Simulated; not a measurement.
`CN(C)BF` + `OC(F)(F)F` → `FBOC(F)(F)F` + `CNC` at 298.15 K and 1 bar (ligand exchange at a B–N bond).

Gas-phase electronic energies from the program, PBE0-D4/def2-TZVP geometries. CCSD(T)/CBS is the MP2 limit (def2-TZVPP, def2-QZVPP) plus CCSD(T) − MP2 in def2-TZVPP, frozen cores. Each species was taken in one conformer, which may not be the lowest.

```csv
species,CCSD(T)/CBS energy (Eh),H − E (kJ/mol),S (J/(mol·K))
`CN(C)BF`,-259.69840,279.3,317.9
`OC(F)(F)F`,-413.21409,90.7,289.8
`FBOC(F)(F)F`,-537.90160,112.9,340.8
`CNC`,-135.00321,256.9,271.4
```

H − E and S are ideal-gas, rigid-rotor, harmonic terms from PBE0-D4/def2-TZVP, for one conformer and one mirror image of each species. 1 Eh = 2625.50 kJ/mol, R = 8.31446 J/(mol·K).

**Question.** By hand: ΔE, ΔH, ΔS and ΔG.

**Answer.** ΔE = (-537.90160) + (-135.00321) − (-259.69840) − (-413.21409) = 0.00768 Eh = 20.2 kJ/mol. Δ(H − E) = 112.9 + 256.9 − 279.3 − 90.7 = -0.2, so ΔH = 20.0 kJ/mol. ΔS = 340.8 + 271.4 − 317.9 − 289.8 = 4.5 J/(mol·K). ΔG = 20.0 − 298.15 × (4.5)/1000 = 18.7 kJ/mol.

**Question.** By hand: the equilibrium constant, and the temperature at which ΔG would vanish if ΔH and ΔS stayed fixed.

**Answer.** log₁₀ K = −ΔG/(RT ln 10) = -3.3. ΔG = 0 at ΔH/ΔS = 4444 K, far beyond where these terms or the molecules hold.

The number of gas molecules stays the same, so ΔS is small and ΔH decides. A doubt of 5 kJ/mol in ΔE shifts log₁₀ K by 0.9 here. Other conformers and mirror images would add mixing entropy, several J/(mol·K) or more a flexible species. These are equilibria of isolated gas molecules and say nothing of rates. Largest T1 diagnostic: 0.013 (customary marks: 0.02 for closed shells, 0.045 for open ones).

Wall times of runs on species here (6 to 12 atoms): PBE0-D4/def2-TZVPP single point (4 runs), 1.5 to 1.8 s each; MP2/def2-QZVPP single point (4 runs), 11 to 15 s each; PBE0-D4/def2-TZVP relaxation (4 runs), 10 to 16 s each; CCSD(T)/def2-TZVPP single point (4 runs), 26 s to 2 min each; PBE0-D4/def2-TZVP vibrational analysis (4 runs), 60 to 86 s each. They ran on 2 to 4 threads of Intel Xeon 6975P-C or Intel Xeon Platinum 8488C (where recorded). Some hosts were shared, and the program was a development build.
